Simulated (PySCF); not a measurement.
PySCF was given this input:
```python
from pyscf import gto, scf, dft, solvent

mol = gto.M(
    atom='''
B    -0.857398    0.115055   -0.154719
N     0.698026   -0.114895   -0.100695
H    -1.471204   -0.938812    0.117819
H    -1.247129    1.063924    0.598994
H     1.151788    0.787058    0.048282
H     0.967354   -0.683176    0.713364
''',
    basis='6-31g*',
    charge=-1,
    spin=1,
    verbose=4,
)

mf = dft.UKS(mol)
mf.xc = 'm062x'
mf = mf.PCM()
mf.with_solvent.method = 'IEF-PCM'
mf.with_solvent.eps = 32.613
mf.with_solvent.vdw_scale = 1.4
mf.kernel()
```

**Question.** What does this run give for the HOMO energy, Mulliken (on the basis functions themselves) charges in atom order, nuclear repulsion energy?

**Answer.** 
```
Item                                                                                                                   Value
------------------------------------------------------------------  --------------------------------------------------------
HOMO energy                                                                                                         -2.50 eV
Mulliken (on the basis functions themselves) charges in atom order  B1 -0.15, N2 -0.87, H3 -0.23, H4 -0.25, H5 0.25, H6 0.25
nuclear repulsion energy                                                                                          30.1664 Eh
```

These values belong to the state on which the SCF converged, which isn't shown to be the lowest.
